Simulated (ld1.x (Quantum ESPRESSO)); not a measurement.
# berkelium (Bk): TM pseudisation with PBEsol, scalar-relativistic reference atom.

Bk (Z = 97), norm-conserving Troullier–Martins (Kleinman–Bylander form), made with ld1.x (Quantum ESPRESSO) 7.5 (PBEsol, scalar-relativistic). Core [Xe] 4f14 5d10 6s2, reference 5f9 6p6 6d0 7s1 7p0 (charge +1). Waves: 6p (bound): rc 2.55 bohr; 6d (bound, empty): rc 4.15 bohr; 5f (bound): rc 1.55 bohr; 7s (bound): rc 2.55 bohr. Local part: the s channel. Core correction: a·sin(br)/r model core, default radius (core density twice the valence density).

(1) Estimate the cutoffs (Ry, on a coarse ladder) from which the occupation-weighted sum of valence levels, in a spherical-Bessel basis at the reference potential, stays within 10 and 1 mRy of its value at 400 Ry.

(2) What does a ghost test show?

(3) Which valence shell sets the plane-wave cutoff?

(4) Tests: 5f9 6p6 6d0 7s2 7p0; 5f9 6p6 6d0 7s0 7p0; 5f8 6p6 6d0 7s0 7p0; 5f9 6p5 6d0 7s2 7p0; 5f7 6p6 6d0 7s0 7p0; 5f9 6p6 6d0 7s1 7p1; 5f8 6p6 6d0 7s2 7p0. Which has the largest error in its energy relative to the reference configuration, and how large is it?

Answers

(1) 120 Ry and 180 Ry.

(2) No extra level below or beside the all-electron valence levels (p, d, f, s tested). The logarithmic derivative shows an extra or strongly shifted pseudo pole above the reference energy (s near 1.02 Ry).

(3) 5f: its level needs 120 Ry to come within 1 mRy, against 21 Ry for 7s.

(4) 5f7 6p6 6d0 7s0 7p0, with -1748 meV (all-electron minus pseudo) on +76.37 eV.

The run behind this needed 3.1 s of wall time on one thread (processor not recorded).
